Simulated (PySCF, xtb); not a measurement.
C4H6, SMILES C1=CCC1.

GFN2-xTB run with xtb at its own geometry gives an orbital gap of 5.17 eV and a dipole moment of 0.41 D.

The structure is a stationary point at B3LYP-D3(BJ)/def2-SVP.

Task: What does r2SCAN/def2-TZVP (PySCF) give? (An estimate is asked for; the answer gives what the named calculation found.)

Result: gap 5.82 eV (levels -6.20 and -0.38 eV), dipole 0.18 D.
